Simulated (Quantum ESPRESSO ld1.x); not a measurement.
Species: Cf77+. Configuration: [Ar] 3d3. Calculated with ld1.x of Quantum ESPRESSO 7.5: Dirac Kohn-Sham, LDA (Slater exchange, VWN5 correlation), spin-unpolarised, spherical densities, point nucleus; open shells fill j = l - 1/2 first.

Normalised radial functions P(r) = r R(r) (large component), r in bohr:

r,4s1/2,4p3/2
0.001306,0.5094,0.0166
0.001857,0.6045,0.0312
0.00264,0.6925,0.0579
0.003754,0.7502,0.1056
0.005338,0.7403,0.1878
0.00759,0.6108,0.3223
0.01079,0.3081,0.5246
0.01534,-0.1824,0.7883
0.02182,-0.7576,1.0438
0.03102,-1.1109,1.1064
0.04411,-0.7882,0.6918
0.06273,0.3702,-0.3288
0.08919,1.4986,-1.3899
0.1268,0.9343,-1.1431
0.1803,-1.3344,0.8536
0.2544,-2.4351,2.3239
0.3617,-1.2720,1.5244
0.5143,-0.2060,0.3190
0.7313,-0.0076,0.0162

4s1/2 (empty): eigenvalue -6410.3 eV, 3 radial nodes at r = 0.0136, 0.0570, 0.148 bohr, <r> = 0.245 bohr, 90 % of the charge inside 0.348 bohr. 4p3/2 (empty): eigenvalue -5735.5 eV, 2 radial nodes at r = 0.0569, 0.158 bohr, <r> = 0.261 bohr, 90 % of the charge inside 0.373 bohr.

The run behind this needed 0.67 s of wall time on one thread (processor not recorded).
